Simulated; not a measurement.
Someone proposes this structure and relaxes it. GeH3(iBu) (intended: SMILES CC(C)[CH2][GeH3]), positions of Ge1 and C2 exchanged.

```xyz
17

Ge     0.5501    -0.1130     1.0451
C      1.8662     0.9115    -0.0135
C     -0.7839    -0.4286     0.3709
C     -0.6126    -1.5099    -0.6910
C     -1.3936     0.8275    -0.2410
H      3.1812     0.9105     0.7048
H      2.1277     0.3645    -1.3808
H      1.4788     2.3471    -0.1867
H      0.3670     0.4593     1.9598
H      1.0242    -1.0469     1.3598
H     -1.4722    -0.8094     1.1359
H      0.1143    -1.1930    -1.4355
H     -1.5552    -1.7069    -1.1964
H     -0.2662    -2.4360    -0.2433
H     -0.7954     1.1521    -1.0949
H     -1.4206     1.6356     0.4902
H     -2.4099     0.6357    -0.5834
```
Charge 0, spin multiplicity 1.

Question: Where does a relaxation with PBE0/def2-TZVP, restricted take it?

Answer: After 14 energy evaluations the energy has fallen by 341.0 kcal/mol and it rearranges, SMILES [CH3][GeH2][CH](C)C. Against the start: Newly counted as bonds: C2–H6 (1.50 → 1.09 Å), C2–H7 (1.50 → 1.09 Å), C2–H8 (1.50 → 1.09 Å). The end point (Cs): minimum.

Final geometry:
```xyz
17

Ge     0.8085     0.0137     1.1745
C      2.0840     0.8542    -0.0510
C     -0.8887    -0.4300     0.2674
C     -0.6725    -1.4452    -0.8477
C     -1.5890     0.8233    -0.2420
H      3.0106     1.0874     0.4754
H      2.3196     0.1857    -0.8806
H      1.6762     1.7818    -0.4555
H      0.5229     0.9745     2.3509
H      1.4319    -1.2776     1.7515
H     -1.5147    -0.8895     1.0409
H     -0.0329    -1.0398    -1.6381
H     -1.6243    -1.7206    -1.3152
H     -0.2058    -2.3638    -0.4827
H     -0.9922     1.3313    -1.0061
H     -1.7817     1.5414     0.5593
H     -2.5520     0.5733    -0.7011
```

The intended structure (SMILES CC(C)[CH2][GeH3]) lies 5.94 kcal/mol higher at this level. The multiplicity was held at 1; other spin states were not compared, and one may lie lower. Bonds are judged by distance (1.2 times the sum of covalent radii, 1.32 for bridging hydrogen, 1.5 where pieces are held stiffly; atoms across a flat four-ring of two O, N, S or halogen bridges, and doubly bridged s-block atoms, are not joined).
